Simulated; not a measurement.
Reactions of CH$_{7}$FO$_{2}$Si$_{2}$, SMILES `C[SiH](F)O[SiH2]O`.

Gas-phase electronic energies from the program, PBE0-D4/def2-TZVP geometries. CCSD(T)/CBS adds triple-zeta CCSD(T) − MP2 to the extrapolated MP2 energy (def2 sets, frozen cores). This one scheme is used for every species. Each species was taken in one conformer, which may not be the lowest.

```json
{"reaction": "`C[SiH](F)O[SiH2]O` + `CB(C)N` → `CB(N)[SiH2]O` + `CO[SiH](C)F`", "MP2/CBS(def2) (kcal/mol)": "64.3", "CCSD(T)/CBS(def2) (kcal/mol)": "61.5"}
{"reaction": "`C[SiH](F)O[SiH2]O` + `C=C[SiH2]O` → `C=C[SiH](O)[SiH2]O` + `C[SiH](O)F`", "MP2/CBS(def2) (kcal/mol)": "37.1", "CCSD(T)/CBS(def2) (kcal/mol)": "35.6"}
{"reaction": "`C[SiH](F)O[SiH2]O` + `N[SiH2]F` → `C[SiH](F)N[SiH2]F` + `O[SiH2]O`", "MP2/CBS(def2) (kcal/mol)": "13.3", "CCSD(T)/CBS(def2) (kcal/mol)": "13.4"}
{"reaction": "`C[SiH](F)O[SiH2]O` + `O[SiH2][SiH3]` → `O[SiH2]O[SiH2][SiH3]` + `C[SiH](O)F`", "MP2/CBS(def2) (kcal/mol)": "0.1", "CCSD(T)/CBS(def2) (kcal/mol)": "0.1"}
{"reaction": "`C[SiH](F)O[SiH2]O` + `[AlH2][SiH2]S` → `C[SiH](F)[SiH2]S` + `O[SiH2][O][AlH2]`", "MP2/CBS(def2) (kcal/mol)": "-4.9", "CCSD(T)/CBS(def2) (kcal/mol)": "-3.8"}
{"reaction": "`C[SiH](F)O[SiH2]O` + `CC(N)F` → `CNC(C)F` + `O[SiH2]O[SiH2]F`", "MP2/CBS(def2) (kcal/mol)": "21.2", "CCSD(T)/CBS(def2) (kcal/mol)": "20.7"}
{"reaction": "`C[SiH](F)O[SiH2]O` + `CC(O)=S` → `CC(=S)O[SiH2]O` + `C[SiH](O)F`", "MP2/CBS(def2) (kcal/mol)": "13.1", "CCSD(T)/CBS(def2) (kcal/mol)": "13.3"}
{"reaction": "`C[SiH](F)O[SiH2]O` + `N[PH][AlH2]` → `C[SiH](F)PN` + `O[SiH2][O][AlH2]`", "MP2/CBS(def2) (kcal/mol)": "-3.6", "CCSD(T)/CBS(def2) (kcal/mol)": "-2.8"}
{"reaction": "`C[SiH](F)O[SiH2]O` + `OB([SiH3])Cl` → `C[SiH2]B(O)Cl` + `O[SiH2]O[SiH2]F`", "MP2/CBS(def2) (kcal/mol)": "4.7", "CCSD(T)/CBS(def2) (kcal/mol)": "5.1"}
{"reaction": "`C[SiH](F)O[SiH2]O` + `N=C=O` → `C[SiH](F)N=C=O` + `O[SiH2]O`", "MP2/CBS(def2) (kcal/mol)": "5.4", "CCSD(T)/CBS(def2) (kcal/mol)": "6.3"}
```

Largest T1 diagnostic: 0.018, for `N=C=O`.

Wall-clock times of runs on species here (4 to 14 atoms): PBE0-D4/def2-TZVP relaxation (26 runs), 6 to 97 s each on 2 to 4 threads, plus one NVIDIA H100 GPU for 4 of the runs; PBE0-D4/def2-TZVP vibrational analysis (17 runs), 16 s to 4 min each on 2 to 4 threads, plus one NVIDIA H100 GPU for one of the runs. They ran on various AMD EPYC, Arm Neoverse and Intel Xeon processors (where recorded). Some hosts and some GPUs were shared, and the program was a development build.
